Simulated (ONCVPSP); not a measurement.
How hard is this Hf (Z = 72) ONCV potential?

Hf, optimised norm-conserving Vanderbilt (ONCV), made with ONCVPSP 4.0.1 (PBE, scalar-relativistic). Core [Kr] 4d10 4f14, reference 5s2 5p6 5d2 6s1 (charge +1). Waves: 5s+6s: rc 1.75 bohr, ncon 5, nbas 8, qcut 7 1/bohr, 3 projectors, debl 3 Ha; 5p: rc 1.90 bohr, ncon 5, nbas 8, qcut 5.7 1/bohr, 2 projectors, debl 3.5 Ha; 5d: rc 2.45 bohr, ncon 4, nbas 9, qcut 6.2 1/bohr, 1 projector. Local part: polynomial inside 1.50 bohr (lpopt 5, dvloc0 4 Ha). Core correction: polynomial model core, fcfact 0.15.

For each optimised wave give the share of its norm inside rc, the residual kinetic energy above qcut (Ha) and the cutoffs (Ha) for errors of 10, 1, 0.1 and 0.01 mHa per electron.

```csv
wave,norm inside rc,residual KE,10 mHa,1 mHa,0.1 mHa,0.01 mHa
5s,0.935,9.3e-05,16.4,20.6,24.4,52.9
6s,0.062,3.7e-05,13.2,18.7,22.8,35.0
s projector 3,0.082,2.1e-04,16.4,21.6,26.9,49.2
5p,0.880,4.8e-04,7.3,12.9,45.3,55.5
p projector 2,0.123,1.1e-03,7.6,16.7,52.8,66.9
5d,0.646,1.4e-07,8.6,11.7,14.1,16.1
```

The occupied waves need 21 Ha and 45 Ha for 1 and 0.1 mHa.

Cost: the ONCVPSP run behind this took 7.8 s on one thread (processor not recorded).
